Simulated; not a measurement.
Results of a calculation; reference values are marked as such.
Q: Species: At LVII. Configuration: [Ar] 3d10 4s0.75 4d0.25 (fractional occupations, a model configuration). Level of theory: Dirac Kohn-Sham, LDA (Slater exchange, Perdew-Wang correlation), spin-unpolarised, spherical densities, finite nucleus; open shells fill j = l - 1/2 first; Fermi nuclear charge, rms radius 5.5391 fm (a radial shooting solver on a logarithmic mesh with Libxc functionals). Some entries of the table are withheld. Estimate them.

| orbital | occ. | eigenvalue (hartree) | r(max) (bohr) | <r> (bohr) |
|---|---|---|---|---|
| 1s1/2 | 2 | -3634.752 | 0.009308 | 0.01530 |
| 2s1/2 | 2 | (1) | 0.05453 | 0.06348 |
| 2p1/2 | 2 | -732.0620 | (2) | (3) |
| 2p3/2 | 4 | -636.0864 | (4) | (5) |
| 3s1/2 | 2 | -267.5884 | 0.1520 | 0.1622 |
| 3p1/2 | 2 | -257.3196 | 0.1411 | 0.1525 |
| 3p3/2 | 4 | -234.6380 | 0.1566 | 0.1681 |
| 3d3/2 | 4 | -218.2986 | 0.1207 | 0.1451 |
| 3d5/2 | 6 | -213.4328 | 0.1249 | 0.1497 |
| 4s1/2 | 0.75 | -133.2968 | 0.3178 | 0.3188 |
| 4d3/2 | 0.25 | -114.0362 | 0.3155 | 0.3190 |
| 4d5/2 | 0 | -112.3000 | 0.3218 | 0.3249 |

A: 
(1) 2s1/2 eigenvalue (hartree): -755.2524
(2) 2p1/2 r(max) (bohr): 0.03958
(3) 2p1/2 <r> (bohr): 0.05184
(4) 2p3/2 r(max) (bohr): 0.04763
(5) 2p3/2 <r> (bohr): 0.06107

Timing: the calculation behind this took 0.08 s (wall time) on one thread of Arm Neoverse V2. The host was shared with other jobs, which can slow a run.
